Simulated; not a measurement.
Pu62+, configuration [Ar] 3d10 4s2 4p2 (the NIST ground configuration).

Calculated with a radial shooting solver on a logarithmic mesh with Libxc functionals: Dirac Kohn-Sham, BLYP, spin-unpolarised, spherical densities, finite nucleus; open shells fill j = l - 1/2 first; Fermi nuclear charge, rms radius 5.8948 fm.

Energy parts (Ry):
part                        energy
total                  -52800.3202
kinetic                 66772.8395
electron-nucleus      -127428.6640
Hartree                  8553.1571
exchange-correlation     -697.6528

Orbitals (lengths in bohr, moments of r in powers of bohr; r(max) is where P^2 peaks):
orbital  occ.  eigenvalue (Ry)  <1/r>    r(max)      <r^2>      <r>  small-component weight
1s1/2       2        -9239.061  127.3  0.007817  0.0002465  0.01323                1.34e-01
2s1/2       2        -1964.057  32.41   0.04695   0.003604  0.05460                3.18e-02
2p1/2       2        -1908.301  32.40   0.03327   0.002466  0.04404                3.20e-02
2p3/2       4        -1593.841  23.41   0.04244   0.003617  0.05449                2.68e-02
3s1/2       2        -692.1818  11.99    0.1316    0.02261   0.1401                1.13e-02
3p1/2       2        -667.2726  11.90    0.1214    0.02016   0.1312                1.13e-02
3p3/2       4        -591.3759  9.528    0.1390    0.02567   0.1487                9.83e-03
3d3/2       4        -552.9893  9.404    0.1063    0.01903   0.1277                9.66e-03
3d5/2       6        -537.4981  8.935    0.1109    0.02047   0.1329                9.30e-03
4s1/2       2        -339.8037  5.801    0.2764    0.08708   0.2777                5.21e-03
4p1/2       2        -328.7544  5.728    0.2701    0.08424   0.2720                5.14e-03
4p3/2       0        -302.2745  4.892    0.2970    0.09999   0.2968                4.67e-03
4d3/2       0        -285.7923  4.778    0.2785    0.09128   0.2820                4.50e-03
4d5/2       0        -280.2962  4.611    0.2855    0.09545   0.2887                4.39e-03
5s1/2       0        -202.2067  3.362    0.4856     0.2462   0.4686                2.91e-03

The highest occupied level is 4p1/2 at -4472.9 eV. For comparison, the ionisation energy in NIST's Atomic Spectra Database is 4496 eV (theoretical). In exact Kohn-Sham theory the highest level is minus the ionisation energy; the functional's error, spin-orbit coupling or QED terms that a run lacks, the filling of open shells and the uncertainty of a tabulated value can all part the two. Summed over all electrons, <r^2> = 0.7569 bohr^2, which gives a Langevin (diamagnetic) susceptibility term of -0.599 x 10^-6 cm^3/mol.

Beside tabulated values, note that spin-unpolarised runs miss the spin-polarisation part of the exchange energy of open shells.

The run behind this took 0.09 s of wall time on one thread (processor not recorded).
